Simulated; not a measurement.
## Cost against result

The pair of AlCl3 (SMILES Cl[Al](Cl)Cl, atoms 1–4) and C3H9In (SMILES C[In](C)C, atoms 5–17), both closed shells, in one local arrangement (a lower one may exist), relaxed at PBE0-D4/def2-TZVP:

Cl1  (0.554, -1.920, -2.837)
Al2  (-0.189, -0.047, -2.181)
Cl3  (1.594, 1.107, -1.411)
Cl4  (-1.138, 1.172, -3.617)
C5  (-1.462, -0.336, -0.645)
In6  (0.621, 0.222, 0.817)
C7  (-0.203, 1.969, 1.693)
C8  (1.576, -1.662, 1.011)
H9  (-1.997, 0.541, -0.275)
H10  (-1.383, -1.087, 0.152)
H11  (-2.166, -0.832, -1.332)
H12  (-1.062, 1.712, 2.314)
H13  (-0.517, 2.639, 0.893)
H14  (0.543, 2.470, 2.311)
H15  (1.529, -2.163, 0.044)
H16  (1.082, -2.269, 1.769)
H17  (2.619, -1.515, 1.292)
(Å)

Interaction energies are counterpoise-corrected; the time is that of the whole pair.

Program: an electronic-structure code. Basis: as named in each row. Cores are frozen in the correlated methods. Filled d shells of the heavier atoms are correlated. Core potentials replace the inner electrons of the atoms past krypton. The def2 sets are not built for correlating such inner shells, so the correlated values are less sure here. B3LYP uses VWN-RPA correlation. Extrapolation: Hartree–Fock as exp(−7.88 √X), correlation as X^−2.97.

Times are rough, for one single point on 4 threads of a shared host (AMD EPYC 7R13), with one NVIDIA H100 (or a share of it) where marked.

The estimate by CCSD(T) at an estimated basis limit (MP2 extrapolated from triple and quadruple zeta, plus CCSD(T) − MP2 in triple zeta) is -405.5 kJ/mol.

```json
{"method": "SPW92", "basis": "def2-SVP", "time (s)": "5", "interaction energy (kJ/mol)": "-409.5", "method less estimate": "-4.0"}
{"method": "PBE-D4", "basis": "def2-SVP", "time (s)": "8", "interaction energy (kJ/mol)": "-370.6", "method less estimate": "35.0"}
{"method": "PBE0-D4", "basis": "def2-SVP", "time (s)": "10", "interaction energy (kJ/mol)": "-405.9", "method less estimate": "-0.3"}
{"method": "BLYP-D4", "basis": "def2-TZVPPD", "time (s)": "15 (H100)", "interaction energy (kJ/mol)": "-349.6", "method less estimate": "55.9"}
{"method": "B97M-V", "basis": "def2-TZVPPD", "time (s)": "17 (H100)", "interaction energy (kJ/mol)": "-391.8", "method less estimate": "13.8"}
{"method": "PBE-D4", "basis": "def2-TZVPPD", "time (s)": "20 (H100)", "interaction energy (kJ/mol)": "-374.1", "method less estimate": "31.4"}
{"method": "wB97M-V", "basis": "def2-SVP", "time (s)": "23", "interaction energy (kJ/mol)": "-407.3", "method less estimate": "-1.8"}
{"method": "CCSD(T)", "basis": "def2-SVP", "time (s)": "23 (H100)", "interaction energy (kJ/mol)": "-346.1", "method less estimate": "59.5"}
{"method": "B2PLYP", "basis": "def2-TZVPPD", "time (s)": "23 (H100)", "interaction energy (kJ/mol)": "-370.1", "method less estimate": "35.4"}
{"method": "revPBE-D4", "basis": "def2-TZVPPD", "time (s)": "25 (H100)", "interaction energy (kJ/mol)": "-365.3", "method less estimate": "40.2"}
{"method": "r2SCAN-D4", "basis": "def2-TZVPPD", "time (s)": "25 (H100)", "interaction energy (kJ/mol)": "-401.1", "method less estimate": "4.5"}
{"method": "B3LYP-D4", "basis": "def2-TZVPPD", "time (s)": "26 (H100)", "interaction energy (kJ/mol)": "-382.0", "method less estimate": "23.6"}
{"method": "wB97M-V", "basis": "def2-TZVPPD", "time (s)": "28 (H100)", "interaction energy (kJ/mol)": "-408.1", "method less estimate": "-2.5"}
{"method": "PBE0-D4", "basis": "def2-TZVPPD", "time (s)": "29 (H100)", "interaction energy (kJ/mol)": "-407.4", "method less estimate": "-1.8"}
{"method": "HSE06-D4", "basis": "def2-TZVPPD", "time (s)": "29 (H100)", "interaction energy (kJ/mol)": "-405.6", "method less estimate": "0.0"}
{"method": "wB97X-V", "basis": "def2-TZVPPD", "time (s)": "29 (H100)", "interaction energy (kJ/mol)": "-415.8", "method less estimate": "-10.2"}
{"method": "MP2", "basis": "def2-QZVPPD", "time (s)": "41 (H100)", "interaction energy (kJ/mol)": "-411.6", "method less estimate": "-6.1"}
{"method": "CCSD(T)", "basis": "def2-TZVPPD", "time (s)": "68 (H100)", "interaction energy (kJ/mol)": "-385.1", "method less estimate": "20.4"}
```

The T1 diagnostic stays at or below 0.016.
